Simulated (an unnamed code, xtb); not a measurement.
C3H9BO2: which of two isomers lies lower

We compare I, `CCOB(C)O`, a singlet, with II, `CC(C)B(O)O`, a singlet. Both are isolated molecules in the gas phase, relaxed with B3LYP/def2-SVP; the shapes shown needn't be the lowest conformers.

I (Å):

```xyz
15

C    -1.4049    1.1244   -0.3468
C    -0.0083    0.8448    0.1931
C     2.0345   -1.2238   -2.3823
B     1.0684   -0.9081   -1.1787
O     0.8712    0.4018   -0.8223
O     0.4492   -1.9518   -0.5430
H    -1.8764    0.2051   -0.7307
H    -2.0526    1.5383    0.4429
H    -1.3568    1.8508   -1.1726
H     0.4258    1.7655    0.6168
H    -0.0555    0.1162    1.0284
H     2.6499   -2.1165   -2.1849
H     2.6932   -0.3756   -2.6217
H     1.4387   -1.4481   -3.2858
H    -0.1424   -1.6965    0.1749
```

II (Å):

```xyz
15

C     0.1456    0.9807    0.0774
C    -0.0856   -0.2784    0.9262
C    -1.1735   -1.1811    0.3053
B     1.2291   -1.1345    1.1490
O     2.1413   -1.2173    0.1298
O     1.3808   -1.7893    2.3437
H    -0.7895    1.5516   -0.0573
H     0.5262    0.7218   -0.9242
H     0.8827    1.6574    0.5406
H    -0.4436    0.0287    1.9259
H    -1.3782   -2.0649    0.9317
H    -0.8716   -1.5410   -0.6934
H    -2.1247   -0.6345    0.1822
H     2.9095   -1.7768    0.2971
H     2.1742   -2.3330    2.4253
```

Q: Estimate E(II) − E(I) at the level CCSD(T)/def2-SVP + ΔMP2/def2-TZVPP.

A: Calculated at CCSD(T)/def2-SVP + ΔMP2/def2-TZVPP: E(II) − E(I) = −6.4 kcal/mol, so structure II lies lower.

Level by level:

```tsv
level	geometry	E(II) − E(I) (kcal/mol)	departure from the last row (kcal/mol)	job, with rough time for the two
GFN2-xTB	GFN2-xTB	−0.2	+6.2	optimisation
HF/STO-3G	GFN2-xTB	+5.2	+11.6	single point, 0.36 s
r2SCAN-D4/def2-SVP	GFN2-xTB	−3.8	+2.6	single point, 5.2 s
B3LYP/def2-SVP	B3LYP/def2-SVP	−2.5	+3.9	optimisation, 1.7 min
HF/def2-SVP	B3LYP/def2-SVP	−3.1	+3.3	part of the CCSD(T) run
MP2/def2-SVP	B3LYP/def2-SVP	−7.3	−0.9	part of the CCSD(T) run
CCSD(T)/def2-SVP	B3LYP/def2-SVP	−5.9	+0.5	single point
CCSD(T)/def2-SVP + ΔMP2/def2-TZVPP	B3LYP/def2-SVP	−6.4		single point, 83 s
```

As drawn, II has 1 C–C, 1 O–H in place of 1 C–O, 1 C–H.

HF/STO-3G puts the two in the other order. GFN2-xTB finds them nearly level. The largest departure from CCSD(T)/def2-SVP + ΔMP2/def2-TZVPP is that of HF/STO-3G, 11.6 kcal/mol. The last row adds to CCSD(T) the change of the MP2 difference between the two basis sets, here −0.5 kcal/mol.

With thermal terms from frequencies at re-optimised GFN2-xTB minima (ideal gas, soft modes damped towards free rotors, one conformer each, 298.15 K, 1 atm): on the last row, ΔE + ΔZPE = −5.7, ΔH = −5.9, ΔG = −5.2 kcal/mol.

The correlated steps freeze 6 core orbitals. Programs: unnamed code, xtb 6.7.1; the last row on 2 threads of Arm Neoverse V2 on a shared host.
